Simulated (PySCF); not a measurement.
ClMg (SMILES [Mg][Cl]), doublet, geometry from GFN2-xTB (such geometries of metal compounds can be far from the true shape) (the spin is typed, not shown lowest).

PySCF was given this input:
```python
from pyscf import gto, scf, dft, solvent

mol = gto.Mole()
mol.atom = '''
    Mg   -0.00000000   -0.00000000   -1.26784660
    Cl    0.00000000    0.00000000    0.89495054
'''
mol.basis = '6-31g*'
mol.spin = 1
mol.verbose = 4
mol.build()

mf = dft.UKS(mol)
mf.xc = 'm062x'
mf = mf.PCM()
mf.with_solvent.method = 'IEF-PCM'
mf.with_solvent.eps = 1.8819
mf.with_solvent.lebedev_order = 11
mf.kernel()
mf.analyze()
```

Q: Predict the total energy from M062X/6-31G*, IEF-PCM(n-hexane) in PySCF.

A: -660.2547 Eh

Q: Give the dipole moment at the level M062X/6-31G*, IEF-PCM(n-hexane).

A: 3.80 D

Q: Estimate the HOMO energy that M062X/6-31G*, IEF-PCM(n-hexane) returns for this input.

A: -6.02 eV

These values belong to the state on which the SCF converged, which isn't shown to be the lowest.
